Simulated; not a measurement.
Reactions of C$_{2}$H$_{4}$B$_{2}$ (`BC1=CB1`).

Computed with an electronic-structure code on PBE0-D4/def2-TZVP structures; ΔE is electronic, products minus reactants. CCSD(T)/CBS adds triple-zeta CCSD(T) − MP2 to the extrapolated MP2 energy (def2 sets, frozen cores). This one scheme is used for every species. Double bonds are as drawn, so ΔE can hold a change between cis and trans. Functionals use def2-TZVPP. def2 core potentials past Kr. For Ga, Ge, Sb, Se outer-core shells are correlated without core-valence functions, which leaves a few kJ/mol of doubt a bond. Scalar relativity is left out up to krypton. Each species was taken in one conformer, which may not be the lowest. Close contacts that the SMILES don't draw, and that count in the energies: Ga···O 2.21 Å in `OC[CH2][GaH2]`.

| reaction | CCSD(T)/CBS(def2) (kJ/mol) |
| --- | --- |
| `BC1=CB1` + `CCBO` → `BBCC` + `OC1=CB1` | ? |
| `BC1=CB1` + H₂Se → `B[SeH]` + `B1C=C1` | -40 |
| `BC1=CB1` + `OC[CH2][GaH2]` → `B[CH2][GaH2]` + `OCC1=CB1` | ? |
| `BC1=CB1` + `C/C(=C/F)CO` → `BC/C(C)=C\F` + `OC1=CB1` | 6 |
| `BC1=CB1` + `C=CCN[SiH3]` → `BN([SiH3])CC=C` + `B1C=C1` | -93 |
| `BC1=CB1` + `CBO[SiH2]F` → `BO[SiH2]F` + `CBC1=CB1` | ? |
| `BC1=CB1` + `S[CH2][GeH3]` → `BS[CH2][GeH3]` + `B1C=C1` | -54 |
| `BC1=CB1` + `[CH3][SbH][CH2]S` → `CBC1=CB1` + `S[CH2][SbH2]` | -16 |
| `BC1=CB1` + `[SiH3]O[SiH](Cl)Cl` → `B[SiH](Cl)O[SiH3]` + `ClC1=CB1` | 239 |
| `BC1=CB1` + H₂ → `B1C=C1` + BH₃ | 42 |

Question: Fill in the missing values. (Estimate.)

Answer: The calculation gave: `BC1=CB1` + `CCBO` → `BBCC` + `OC1=CB1`: +250.5 kJ/mol; `BC1=CB1` + `OC[CH2][GaH2]` → `B[CH2][GaH2]` + `OCC1=CB1`: +22.2 kJ/mol; `BC1=CB1` + `CBO[SiH2]F` → `BO[SiH2]F` + `CBC1=CB1`: +8.3 kJ/mol.

Largest T1 diagnostic: 0.013, for `BS[CH2][GeH3]`.

Wall times of runs on species here (2 to 16 atoms): PBE0-D4/def2-TZVPP single point (26 runs), 0.05 to 5.5 s each; PBE0-D4/def2-TZVP relaxation (26 runs), 0.15 s to 2.1 min each; CCSD(T)/def2-TZVPP single point (26 runs), 0.1 s to 17 min each; PBE0-D4/def2-TZVP vibrational analysis (21 runs), 0.15 s to 4.2 min each. They ran on 2 to 4 threads of various AMD EPYC, Arm Neoverse and Intel Xeon processors (where recorded). Some hosts were shared, and the program was a development build.
